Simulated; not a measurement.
Fractional charge and spin in the 6s shell of americium: the spin-up occupation runs from 0 to 1 and the spin-down occupation from 0 to 1; the fullest corner is Am2+, [Xe] 4f14 5d10 5f(up 3.5, down 3.5) 6p6 6s(up 1, down 1). Calculated with a radial shooting solver on a logarithmic mesh with Libxc functionals: scalar-relativistic Kohn-Sham, r2SCAN, spin-polarised, spherical densities, finite nucleus; meta-GGA in the generalised Kohn-Sham scheme; Fermi nuclear charge, rms radius of each element as measured or else 0.836 A^(1/3) + 0.57 fm. Energy (eV) above the fullest corner. The planes named below are the two flat planes that join the four corners, with an edge along up + down = one added electron.

down \ up,0,0.25,0.5,0.75,1
0,157.009,134.378,112.569,91.576,71.393
0.25,134.378,112.674,91.781,71.691,52.399
0.5,112.569,91.781,71.791,52.592,34.176
0.75,91.576,71.691,52.592,34.269,16.714
1,71.393,52.399,34.176,16.714,0.000

Corners above the fullest one (they belong to Am3+ and the next ion): (up 1, down 0) 71.393 eV, (up 0, down 1) 71.393 eV, (up 0, down 0) 157.01 eV. With half an added electron in each spin the energy lies 0.397 eV from the planes, and with half an added electron in spin up alone -1.633 eV. The planes are only a guide here: the flat-plane condition holds for ground states with one frontier orbital, while this shell lies below other occupied shells, so the corners above the fullest one are inner-hole states and not the ground states of those ions.

Time and hardware: 15 timed runs behind this needed 0.42 to 6.7 s of wall time each (median 0.48 s), on one thread (processor not recorded).
